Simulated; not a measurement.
Problem. No LXXV, 28 electrons, occupied as [Ar] 3d10. Calculated with a radial shooting solver on a logarithmic mesh with Libxc functionals: scalar-relativistic Kohn-Sham, LB94 model potential, spin-polarised, spherical densities, finite nucleus; Fermi nuclear charge, rms radius 5.9 fm (estimated from 0.836 A^(1/3) + 0.57 fm). Some entries of the table are withheld. Estimate them.

| orbital | occ. | eigenvalue (hartree) | <r^2> (bohr^2) | <1/r> (bohr^-1) |
|---|---|---|---|---|
| 1s | 2 | -5722.391 | 0.0001920 | 150.1 |
| 2s | 2 | -1269.069 | 0.002814 | 35.53 |
| 2p | 6 | -1049.526 | 0.002676 | (1) |
| 3s | 2 | -462.1355 | (2) | 13.16 |
| 3p | 6 | -401.6731 | 0.01941 | (3) |
| 3d | 10 | (4) | 0.01605 | 10.11 |
| 4s | 0 | -234.1306 | 0.06579 | 6.541 |
| 4p | 0 | -211.0182 | 0.07381 | 5.745 |

Solution. 
(1) 2p <1/r> (bohr^-1): 27.75
(2) 3s <r^2> (bohr^2): 0.01756
(3) 3p <1/r> (bohr^-1): 11.04
(4) 3d eigenvalue (hartree): -359.5717

Timing: the run behind this took 0.16 s on one thread (processor not recorded).
